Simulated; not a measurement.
Reactions of C$_{8}$H$_{18}$ (`CCCCC(C)CC`).

Calculated with an electronic-structure code (gas phase, PBE0-D4/def2-TZVP geometries, no zero-point term in ΔE). CCSD(T)/CBS adds triple-zeta CCSD(T) − MP2 to the extrapolated MP2 energy (def2 sets, frozen cores). This one scheme is used for every species. DFT in def2-TZVPP. Elements past krypton have def2 core potentials. For Sn outer-core shells are correlated without core-valence functions, which leaves a few kJ/mol of doubt a bond. Each species was taken in one conformer, which may not be the lowest.

| reaction | CCSD(T)/CBS(def2) (kJ/mol) |
| --- | --- |
| `CCCCC(C)CC` + H₂S → `CCCS` + `CCC(C)C` | ? |
| `CCCCC(C)CC` + `[CH3][SnH]([CH3])[CH3]` → `[CH3][Sn]([CH3])([CH3])[CH3]` + `CCCCC(C)C` | -35 |
| `CCCCC(C)CC` + HCl → `CCCCCl` + `CCCC` | 18 |
| `CCCCC(C)CC` + `CCC` → `CCCCCCC` + `CCCC` | 2 |
| `CCCCC(C)CC` + `CC(F)CF` → `CCC(F)CF` + `CCCC(C)CC` | -1 |
| `CCCCC(C)CC` + `BN[SiH2]C` → `BN(C)[SiH2]C` + `CCCCCCC` | 36 |
| `CCCCC(C)CC` + `CC(C)C(C)C` → `CCC(C)(C)C(C)C` + `CCC(C)CC` | ? |
| `CCCCC(C)CC` + `NB(O)O` → `COB(N)O` + `CCCCCCC` | 55 |
| `CCCCC(C)CC` + `B1CO[SiH2]1` → `CC1B[SiH2]O1` + `CCCC(C)CC` | ? |
| `CCCCC(C)CC` + `N[SiH](O)Cl` → `CO[SiH](N)Cl` + `CCCCC(C)C` | 54 |

(1) Fill in the missing values. (Best estimate.)

Largest T1 diagnostic: 0.013, for `B1CO[SiH2]1`.

Results:

(1) The program gave: `CCCCC(C)CC` + H₂S → `CCCS` + `CCC(C)C`: +6.4 kJ/mol; `CCCCC(C)CC` + `CC(C)C(C)C` → `CCC(C)(C)C(C)C` + `CCC(C)CC`: +0.8 kJ/mol; `CCCCC(C)CC` + `B1CO[SiH2]1` → `CC1B[SiH2]O1` + `CCCC(C)CC`: -12.6 kJ/mol.

Wall times of runs on species here (2 to 26 atoms): PBE0-D4/def2-TZVPP single point (26 runs), 0.2 to 21 s each on 2 to 6 threads, plus one NVIDIA H100 GPU for 9 of the runs; PBE0-D4/def2-TZVP vibrational analysis (16 runs), 1.5 s to 3.8 min each on 2 to 4 threads. They ran on various AMD EPYC, Arm Neoverse and Intel Xeon processors (where recorded). Some hosts and some GPUs were shared, and the program was a development build.
